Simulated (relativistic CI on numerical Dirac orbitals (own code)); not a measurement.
Calculated at this level of theory: Dirac-Coulomb-Breit CI, KLI orbitals optimised for each configuration, model QED (radiative potential, 1s self-energy scaled to tabulated hydrogen-like ionisation energies), unscaled Slater integrals (own radial code, finite nucleus).

The strongest absorption lines from the ground level of an ion, among the configurations computed and to levels below about 249 eV (vacuum wavelength in Å, gf): 69.436 (1.6), 87.871 (3.6), 88.394 (5.4), 90.772 (2.6), 96.316 (7.6), 108.74 (6.5), 117.61 (1.6), 123.34 (2.5).

(1) Which ion is it?
A. Ac XXI
B. Fr XIX
C. Fr XXI
D. Bi XV

Results:

(1) B. Fr XIX has 69 electrons and the ground level 5s2.5p6.5d 2D_3/2; the strongest line goes to 5s2.5p5.5d2 2F°_5/2. The pattern of lines fixes the number of electrons, and along that sequence the line energies rise steadily with the charge (about as its square where n changes within one kind of shell, about linearly where n is kept but much faster in heavy ions where fine structure, which grows about as Z⁴, sets the gap, and irregularly where shells cross), which fixes Z. Configurations outside the model, such as inner-shell arrays, can give stronger lines. At this charge energies of transitions that change n are usually good to better than 1 %, and those within a shell (Δn = 0) to a few per cent.

LS names give the leading component of a level, which can be under half, so a name can repeat, a term be missing and a line seem to break the LS rules.

Timing: the run behind this needed 2.1 s on one thread of Arm Neoverse N1. The host was shared with other jobs.
